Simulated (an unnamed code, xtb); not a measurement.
Molecule: ReO2, charge 0, multiplicity 4. The spin state was set by rule; other spins were not relaxed. SMILES: [O]=[Re]=[O]

Atoms: Re1, O2, O3. Bonds: Re1-O2, Re1-O3.

Optimised bond lengths (Å) and angles (degrees) at several levels: GFN1-xTB with xtb; GFN2-xTB with xtb; SVWN5/def2-TZVP with the unnamed code; PBE/def2-TZVP with the unnamed code; r2SCAN/def2-TZVP with the unnamed code; PBE0/def2-TZVP with the unnamed code; wB97X-V/def2-TZVP with the unnamed code.

| coordinate | GFN1-xTB | GFN2-xTB | SVWN5/def2-TZVP | PBE/def2-TZVP | r2SCAN/def2-TZVP | PBE0/def2-TZVP | wB97X-V/def2-TZVP |
|---|---|---|---|---|---|---|---|
| Re1-O2 | 1.644 | [?] | 1.708 | 1.723 | 1.714 | 1.704 | 1.700 |
| O2-Re1-O3 | 165.1 | [?] | 130.6 | 131.4 | 131.9 | 132.6 | 131.9 |

Q: Fill in the missing entries.

A: 
- Re1-O2, GFN2-xTB: 1.643
- O2-Re1-O3, GFN2-xTB: 158.4
